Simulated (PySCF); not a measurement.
C3H5NOSi, SMILES C=C[SiH2]OC#N. Heavy atoms are numbered as in [CH2:1]=[CH:2][SiH2:3][O:4][C:5]#[N:6]. Hydrogens are named by the atom that carries them.

Coordinates come from a PBE-D3(BJ)/def2-SVP optimisation. The structure was generated by enumeration, and PubChem lists no compound with its InChIKey, so it may never have been made. The values are those of a single conformer.

Method: B3LYP/def2-TZVP (PySCF).

Atomic charges (e), one atom of each kind:

```
atom        Mulliken  meta-Löwdin         IAO  Löwdin
----------  --------  -----------  ----------  ------
C1 (CH2)       -0.23        -0.19  (withheld)   -0.18
C2 (CH)        -0.23        -0.37  (withheld)   -0.32
Si3 (SiH2)      0.48         0.90  (withheld)    0.35
O4             -0.31        -0.49       -0.52    0.20
C5              0.08         0.28  (withheld)   -0.39
N6             -0.13        -0.31       -0.34   -0.01
H on C1         0.14         0.13        0.16    0.13
H on C2         0.12         0.13        0.16    0.15
H on Si3       -0.03        -0.10       -0.13   -0.03
```

Problem. What belongs in the gaps? (Estimate from the structure and the level; the computed values follow.)

Solution. 
- C1 (CH2), IAO: -0.24
- C2 (CH), IAO: -0.46
- Si3 (SiH2), IAO: 1.04
- C5, IAO: 0.31

Computed Mayer and Wiberg (Löwdin basis) orders of the bonds:
```csv
bond,Mayer,Wiberg
C1–C2,1.89,2.20
C2–Si3,1.00,1.16
Si3–O4,0.88,1.22
O4–C5,1.21,1.89
C5–N6,2.97,3.32
```
